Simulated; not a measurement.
Reactions of ClH$_{4}$NSn, SMILES `[NH2][SnH2][Cl]`.

Computed with an electronic-structure code on PBE0-D4/def2-TZVP structures; ΔE is electronic, products minus reactants. CCSD(T)/CBS adds triple-zeta CCSD(T) − MP2 to the extrapolated MP2 energy (def2 sets, frozen cores). This one scheme is used for every species. Open shells (•) are unrestricted, without spin–orbit coupling. def2 core potentials past Kr. For Se, Sn outer-core shells are correlated without core-valence functions, which leaves a few kJ/mol of doubt a bond. Scalar relativity is left out up to krypton. One conformer a species, not always the lowest.

(1) Order these by ΔE at CCSD(T)/CBS, lowest first. (Best estimate.)
A. `[NH2][SnH2][Cl]` + `[CH3][SnH]([F])[CH2]Cl` → `[NH2][SnH]([F])[Cl]` + `[CH3][SnH2][CH2]Cl`
B. `[NH2][SnH2][Cl]` + acetylene → `C#[C][SnH2][Cl]` + NH₃
C. `[NH2][SnH2][Cl]` + H₂ → `[NH2][SnH3]` + HCl
D. `[NH2][SnH2][Cl]` + CH₃SH → `C[S][SnH2][Cl]` + NH₃
E. `[NH2][SnH2][Cl]` + `C[SeH]` → `C[Se][SnH2][Cl]` + NH₃
F. `[NH2][SnH2][Cl]` + `[CH3]`• → `[NH2][SnH][Cl]`• + CH₄
G. `[NH2][SnH2][Cl]` + H–F → `[NH2][SnH2][F]` + HCl

Largest T1 diagnostic: 0.017, for `[NH2][SnH][Cl]`•.

## Answers

(1) F (-143.1 kJ/mol), E (-81.8 kJ/mol), D (-61.7 kJ/mol), B (-12.5 kJ/mol), A (+9.2 kJ/mol), G (+36.2 kJ/mol), C (+90.5 kJ/mol).

Wall-clock times of runs on species here: PBE0-D4/def2-TZVP relaxation (19 runs), 0.15 to 83 s each. They ran on 2 to 4 threads of various AMD EPYC, Arm Neoverse and Intel Xeon processors (where recorded), plus one NVIDIA H100 GPU for one of the runs. Some shared hosts and GPUs; development build.
